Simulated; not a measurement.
Reactions of CBClFNO, SMILES `O=C=NB(F)Cl`.

Program: an electronic-structure code. Geometries: PBE0-D4/def2-TZVP. ΔE: electronic, gas phase. CBS: MP2 limit from def2 TZ/QZ plus the TZ coupled-cluster correction, frozen cores. This one scheme is used for every species. Functionals use def2-TZVPP. Open shells (•) are unrestricted, without spin–orbit coupling. def2 core potentials past Kr. For Br, Ga, Se, Sn outer-core shells are correlated without core-valence functions, which leaves a few kJ/mol of doubt a bond. Scalar relativity is left out up to krypton. One conformer a species, not always the lowest.

| reaction | CCSD(T)/CBS(def2) (kcal/mol) |
| --- | --- |
| `O=C=NB(F)Cl` + HBr → `FB(Cl)Br` + `N=C=O` | ? |
| `O=C=NB(F)Cl` + `C[SeH]` → `C[Se]B(F)Cl` + `N=C=O` | 7.2 |
| `O=C=NB(F)Cl` + H₂ → `O=C=NBCl` + H–F | 26.3 |
| `O=C=NB(F)Cl` + `CC(F)Cl` → `O=C=NB(F)F` + `CC(Cl)Cl` | -15.8 |
| `O=C=NB(F)Cl` + `[CH3][SnH2][CH2][SiH3]` → `FB(Cl)C[SiH3]` + `[CH3][SnH2][N]=C=O` | 2.4 |
| `O=C=NB(F)Cl` → `F[B]Cl`• + `[N]=C=O`• | 138.5 |
| `O=C=NB(F)Cl` + `C[O][Ga]([F])[F]` → `COB(F)Cl` + `O=C=[N][Ga]([F])[F]` | ? |
| `O=C=NB(F)Cl` + H–F → `O=C=NB(F)F` + HCl | ? |
| `O=C=NB(F)Cl` + `CCO` → `CCOB(F)Cl` + `N=C=O` | -10.3 |
| `O=C=NB(F)Cl` + `N[SiH2]S[SiH2]N` → `O=C=NBCl` + `N[SiH2]S[SiH](N)F` | -5.2 |

Q: Fill in the missing values. (Best estimate.)

A: the program gave: `O=C=NB(F)Cl` + HBr → `FB(Cl)Br` + `N=C=O`: +7.6 kcal/mol; `O=C=NB(F)Cl` + `C[O][Ga]([F])[F]` → `COB(F)Cl` + `O=C=[N][Ga]([F])[F]`: -14.8 kcal/mol; `O=C=NB(F)Cl` + H–F → `O=C=NB(F)F` + HCl: -13.7 kcal/mol.

Largest T1 diagnostic: 0.026, for `[N]=C=O`•, so its coupled-cluster energy is less sure.

Wall times of runs on species here (2 to 14 atoms): PBE0-D4/def2-TZVPP single point (25 runs), 0.05 to 7 s each on 2 to 4 threads, plus one NVIDIA H100 GPU for 3 of the runs; PBE0-D4/def2-TZVP vibrational analysis (21 runs), 0.15 s to 5.2 min each on 2 to 4 threads, plus one NVIDIA H100 GPU for one of the runs. They ran on various AMD EPYC, Arm Neoverse and Intel Xeon processors (where recorded). Some hosts and some GPUs were shared, and the program was a development build.
